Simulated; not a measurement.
These are the eigenvalues of the occupied orbitals of an atom or ion with whole-number occupations (eV). Calculated with a radial shooting solver on a logarithmic mesh with Libxc functionals: scalar-relativistic Kohn-Sham, BLYP, spin-unpolarised, spherical densities, finite nucleus; Fermi nuclear charge, rms radius of each element as measured or else 0.836 A^(1/3) + 0.57 fm.

| orbital | eigenvalue |
|---|---|
| 1s | -139028.3 |
| 2s | -26780.73 |
| 2p | -21635.90 |
| 3s | -6939.302 |
| 3p | -5534.837 |
| 3d | -4449.708 |
| 4s | -1862.539 |
| 4p | -1405.096 |
| 4d | -991.8571 |
| 4f | -571.2406 |
| 5s | -448.9250 |
| 5p | -302.5208 |
| 5d | -161.6487 |
| 6s | -86.7238 |
| 6p | -52.0957 |
| 5f | -33.6717 |

Which element is it, and in what charge state? The configuration may be excited.

Answer. Z = 99, einsteinium, charge +3: Es3+ in [Rn] 5f10. The list shows which subshells hold electrons but not how many an open one holds; the 1s level, -5109.2 hartree, gives Z - s = 101.1 by -(Z - s)^2/2, which with screening and relativity narrows Z to a few neighbours, and the depths of the outer levels then fix element, charge and occupations together.

Cost: the calculation behind this needed 0.19 s (wall time) on one thread (processor not recorded).
